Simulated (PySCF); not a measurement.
C4H14B2, singlet, at a GFN2-xTB geometry. Base run: MN15/3-21G (PySCF).

Input for PySCF:
```python
from pyscf import gto, scf, dft

mol = gto.Mole()
mol.atom = '''
    B     0.922987   -0.012720   -0.000724
    B    -0.922987    0.012720    0.000724
    H     0.013216    0.959393   -0.006688
    C     1.767173   -0.014849    1.361971
    H     2.405765   -0.893964    1.430934
    H     1.148190   -0.000090    2.255862
    H     2.429751    0.847219    1.418795
    C     1.764772   -0.033825   -1.364742
    H     2.403253   -0.913823   -1.422587
    H     2.427238    0.827361   -1.434726
    H     1.144216   -0.031501   -2.257661
    H    -0.013216   -0.959393    0.006688
    C    -1.764772    0.033825    1.364742
    H    -2.427238   -0.827361    1.434726
    H    -2.403253    0.913823    1.422587
    H    -1.144216    0.031501    2.257661
    C    -1.767173    0.014849   -1.361971
    H    -2.429751   -0.847219   -1.418795
    H    -1.148190    0.000090   -2.255862
    H    -2.405765    0.893964   -1.430934
'''
mol.basis = '3-21g'
mol.charge = 0
mol.spin = 0
mol.verbose = 4
mol.build()

mf = dft.RKS(mol)
mf.xc = 'mn15'
mf.kernel()
mf.analyze()
```

Each row names what was changed in the base input (with any setting that the change needs).

```
change                                ΔE vs base (mEh)  grid points  electrons on the grid
------------------------------------  ----------------  -----------  ---------------------
base                                             0.000       221880               47.99947
grids.radi_method = delley                       0.000       239520               47.99947
grids.atom_grid = (99, 590)                     -0.100       652368               48.00004
grids.level = 1                                 -0.137        65688               47.99959
grids.atom_grid = (50, 194)                     -0.151       132512               47.99949
grids.becke_scheme = stratmann                   0.005       221880               47.99945
grids.atom_grid = (150, 974)                    -0.085      1633368               48.00000
grids.level = 5                                 -0.080       587792               47.99997
grids.level = 0                                  120.3        15200               48.03629
grids.prune = dft.gen_grid.sg1_prune             0.024        98464               47.99944
grids.prune = off                               -0.006       347304               47.99952
```
